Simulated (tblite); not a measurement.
Compound: C5H7F3O.
Atom-mapped SMILES: `[F:1][CH:2]([F:3])[C@@H:4]1[CH2:5][O:6][C@H:7]([F:8])[CH2:9]1` (hydrogens: H10 on C2; H11 on C4; H12, H13 on C5; H14 on C7; H15, H16 on C9)

Computed with GFN2-xTB (tblite), gas phase: Langevin dynamics at 200 K from the optimised GFN2-xTB geometry, time step 0.5 fs, friction 0.01 fs⁻¹, 2000 steps.

Start geometry:
```
atom  x, y, z in Å
F1      1.846   -1.197   -1.552
C2      1.316   -0.060   -1.039
F3      2.355    0.792   -0.865
C4      0.638   -0.347    0.299
C5     -0.541   -1.323    0.120
O6     -1.739   -0.579    0.334
C7     -1.459    0.759    0.335
F8     -1.520    1.261   -0.965
C9     -0.030    0.918    0.851
H10     0.642    0.373   -1.792
H11     1.397   -0.746    0.974
H12    -0.527   -2.131    0.854
H13    -0.553   -1.758   -0.885
H14    -2.232    1.299    0.890
H15    -0.035    0.915    1.939
H16     0.433    1.833    0.490
```

The statistics below take the 31 frames saved every 25 fs from 250 to 1000 fs; their kinetic temperature (all 3N coordinates) averages 207 K.

Problem. How do the bond lengths spread?

Solution. 
```
  bond  start (Å)  mean (Å)  standard deviation (Å)  shortest (Å)  longest (Å)
 F1–C2      1.356     1.362                   0.022         1.321        1.410
 C2–F3      1.355     1.358                   0.029         1.288        1.445
 C2–C4      1.527     1.526                   0.026         1.478        1.586
 C4–C5      1.541     1.545                   0.029         1.487        1.605
 C5–O6      1.427     1.430                   0.025         1.369        1.495
 O6–C7      1.367     1.373                   0.027         1.320        1.420
 C7–F8      1.395     1.396                   0.041         1.312        1.501
 C7–C9      1.528     1.534                   0.043         1.438        1.608
 C4–C9      1.533     1.538                   0.025         1.492        1.592
C2–H10      1.100     1.101                   0.025         1.055        1.151
C4–H11      1.091     1.094                   0.030         1.038        1.149
C5–H12      1.092     1.096                   0.021         1.043        1.134
C5–H13      1.095     1.093                   0.026         1.046        1.149
C7–H14      1.095     1.100                   0.016         1.060        1.133
C9–H15      1.089     1.093                   0.029         1.027        1.172
C9–H16      1.088     1.090                   0.021         1.041        1.131
```

Problem. Give the same statistics for bond angles, one of each kind among heavy atoms.

Solution. 
```
   angle  start (°)  mean (°)  standard deviation (°)  smallest (°)  largest (°)
F1–C2–F3      106.0     105.7                     2.2          99.3        108.5
F1–C2–C4      110.3     110.0                     2.7         105.0        114.6
F3–C2–C4      110.2     110.5                     2.3         105.4        114.6
C2–C4–C5      110.9     111.3                     2.5         106.0        116.5
C2–C4–C9      110.7     111.2                     2.6         107.4        116.0
C5–C4–C9      103.3     102.5                     2.1          98.2        106.7
C4–C5–O6      107.2     107.1                     1.7         103.4        109.8
C5–O6–C7      109.8     110.0                     2.0         104.7        113.3
O6–C7–F8      110.0     109.8                     1.8         106.1        112.6
O6–C7–C9      107.1     107.4                     2.2         102.9        112.3
F8–C7–C9      108.6     108.7                     2.7         104.3        114.2
C4–C9–C7      101.6     102.0                     1.7          96.1        104.8
```

Problem. How far does each atom move about its mean position (frames aligned on the start, all atoms weighted alike), and what rms force does it feel?

Solution. 
| atom | rms displacement (Å) | rms force (eV/Å) |
| --- | --- | --- |
| F1 | 0.19 | 0.73 |
| C2 | 0.07 | 1.43 |
| F3 | 0.23 | 0.96 |
| C4 | 0.04 | 1.62 |
| C5 | 0.05 | 1.42 |
| O6 | 0.19 | 1.12 |
| C7 | 0.07 | 1.78 |
| F8 | 0.18 | 0.94 |
| C9 | 0.07 | 1.67 |
| H10 | 0.21 | 0.86 |
| H11 | 0.11 | 1.02 |
| H12 | 0.18 | 0.70 |
| H13 | 0.22 | 0.87 |
| H14 | 0.11 | 0.61 |
| H15 | 0.17 | 1.01 |
| H16 | 0.16 | 0.82 |

The displacements run from 0.04 to 0.23 Å, the largest at F3.

Problem. Follow the torsion F1–C2–C4–C5 through every second one of these frames.

Solution. 
```tsv
t (fs)	F1–C2–C4–C5 (°)
250	-63
300	-62
350	-59
400	-59
450	-63
500	-70
550	-79
600	-82
650	-75
700	-69
750	-55
800	-53
850	-56
900	-69
950	-72
1000	-83
```

Largest departure from the start value over all these frames: F1–C2–C4–C5 20° (start -63°).

Problem. How widely does the potential energy scatter, against a harmonic estimate?

Solution. Mean 0.37 eV above the start, standard deviation 0.058 eV, range 0.26 to 0.49 eV. For 42 classical harmonic modes at 200 K the canonical values are 42kT/2 = 0.36 eV and kT·√(42/2) = 0.079 eV.

The run is classical and short, so these are rough statistics of one trajectory.

What follows is the cost of the whole dynamics run. The run took 38 s on Intel Xeon at 2.50 GHz, one thread, shared host, and the process peaked at 0.18 GiB of memory.
